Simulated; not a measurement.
Isolated molecules relaxed with PBE0-D4/def2-TZVP; ΔE leaves out vibrations. CBS: MP2 limit from def2 TZ/QZ plus the TZ coupled-cluster correction, frozen cores. DFT in def2-TZVPP. B3LYP here is the variant with VWN-RPA as its local correlation; programs differ in this. Each species was taken in one conformer, which may not be the lowest.

Reaction (substitution at a C–C bond): `CCC(C)N` + `CO[SiH](N)F` → `CN[SiH](F)OC` + `CC(C)N`

Task: Is it downhill or uphill in electronic energy at CCSD(T)/CBS, and by how much? (Best estimate.)

Result: The calculation gave: Uphill: ΔE = +38.0 kJ/mol.

Task: What do these levels give: B2PLYP, r2SCAN, PBE0, B3LYP, HF/def2-QZVPP, HF/CBS(def2)? (Estimate.)

Result: the program gave: B2PLYP 35.1, r2SCAN 36.9, PBE0 35.8, B3LYP 33.0, HF/def2-QZVPP 32.3, HF/CBS(def2) 32.3 kJ/mol.

Largest T1 diagnostic among the species: 0.011.

In def2-TZVPP, CCSD(T) changes the Hartree–Fock value by +4.3 kJ/mol (the triples alone add +0.4 kJ/mol) and MP2 changes it by +6.6 kJ/mol.

Wall-clock times of runs on species here: PBE0-D4/def2-TZVP vibrational analysis (3 runs), 87 s to 4 min each. They ran on 4 threads of Arm Neoverse V2 or Intel Xeon Platinum 8375C (where recorded). Some shared hosts; development build.
